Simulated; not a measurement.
Program: an electronic-structure code.

Input file:

```yaml
crystal:
  periodic: [false, false, false]
  atoms:
    - { symbol: "N", position_ang: [-0.289112, 0.955156, -0.100623] }
    - { symbol: B, position_ang: [0.387722, -0.265155, 0.057309] }
    - { symbol: O, position_ang: [1.731855, -0.390061, 0.24102] }
    - { symbol: Te, position_ang: [-0.67109, -2.188976, 0.027031] }
    - { symbol: H, position_ang: [0.175768, 1.85458, -0.090784] }
    - { symbol: H, position_ang: [-1.287468, 1.017567, -0.234683] }
    - { symbol: H, position_ang: [2.207502, 0.446607, 0.256791] }
    - { symbol: H, position_ang: [-2.163078, -1.486817, -0.211861] }
basis:
  gaussian: { orbitals: def2-SVP }
hamiltonian:
  xc: pbe0
  dispersion: d4
neb:
  order_check: false
  images: 7
  f_tol: 0.5
  max_iterations: 8
  initial_path: idpp
  final_atoms:
    - { symbol: "N", position_ang: [-0.43547203, 1.08249054, -0.09572741] }
    - { symbol: B, position_ang: [0.39454972, -0.02723827, 0.08889103] }
    - { symbol: O, position_ang: [1.74386281, 0.15502613, 0.17201392] }
    - { symbol: Te, position_ang: [-0.46139878, -2.06140525, 0.27316675] }
    - { symbol: H, position_ang: [-1.44284176, 1.04943702, -0.0862241] }
    - { symbol: H, position_ang: [-0.04003195, 2.00843708, -0.20602678] }
    - { symbol: H, position_ang: [2.26019977, -0.65371049, 0.16924941] }
    - { symbol: H, position_ang: [-1.92676878, -1.61013577, -0.37114282] }
  n_images: 5
```

Run as:

```bash
$ dft run input.yaml --threads 1 --pin off --max-ram 2048MiB --backend cpu --events-out ev --progress --plain --runs-dir out
```

**Question.** What does the program answer?

**Answer.** The program refused the input.

```
Error: YAML parse error: error: line 32 column 3: unknown field `n_images`, expected one of images, spring, climbing, order_check, relax_end_points, f_tol, exx_force_gate, max_iterations, max_displacement, density_extrapolation, optimiser, initial_path, freeze_fraction, magnetization_jump, magnetization_bend, levels_near_fermi, parallel_images, constraints, final_atoms
  --> <input>:32:3
   |
30 |     - { symbol: H, position_ang: [2.26019977, -0.65371049, 0.169249…
31 |     - { symbol: H, position_ang: [-1.92676878, -1.61013577, -0.3711…
32 |   n_images: 5
   |   ^ unknown field `n_images`, expected one of images, spring, climbing, order_check, relax_end_points, f_tol, exx_force_gate, max_iterations, max_displacement, density_extrapolation, optimiser, initial_path, freeze_fraction, magnetization_jump, magnetization_bend, levels_near_fermi, parallel_images, constraints, final_atoms
```

Run time: the PBE0-D4/def2-SVP path search behind this (8 atoms in its input) lasted 0.02 s of wall time on one thread of Arm Neoverse V1. The host was shared with other jobs. The program was a development build.
